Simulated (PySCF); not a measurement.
# Ionisation energy of Cf⁸³⁺ by level of theory

Cf⁸³⁺ [Ne] 3s2 3p3 (4S) → Cf⁸⁴⁺ [Ne] 3s2 3p2 (3P), as a difference of total energies. All numbers are calculated (PySCF 2.14, scalar relativity by spin-free X2C-1e, in an uncontracted even-tempered set (16 s from 32 bohr⁻², ratio 2.5; 13 p from 41 bohr⁻², ratio 2.5; 4 d from 150 bohr⁻², ratio 2.7; 4 f from 230 bohr⁻², ratio 2.7)). Correlated levels: outer shells: 1s2 frozen; virtual orbitals above 40 to 60 times the deepest correlated orbital energy dropped. The calculations carry no spin-orbit coupling.

| method | ionisation energy (eV) |
| --- | --- |
| UHF | 12273.9 |
| LDA | 12271.7 |
| PBE | 12273.9 |
| PBE0 | 12274.3 |
| r2SCAN | 12276.4 |
| BP86 | 12274.7 |
| MN15 | 12281.2 |
| MP2 (outer shells) | 12274.9 |
| SCS-MP2 (outer shells) | 12274.5 |

Spin-orbit coupling is strong in these open shells (close to jj coupling). The scalar numbers leave it out and a first-order estimate fails, so it can dominate the gap to the real levels.

The ground level that NIST lists for one species does not belong to the high-spin term computed here, so part of any gap is the choice of state.

Breit and QED terms and the two-electron picture change are absent.

For comparison: 11820 ± 190 eV (theoretical estimate listed by NIST; NIST Atomic Spectra Database, ionization energies).
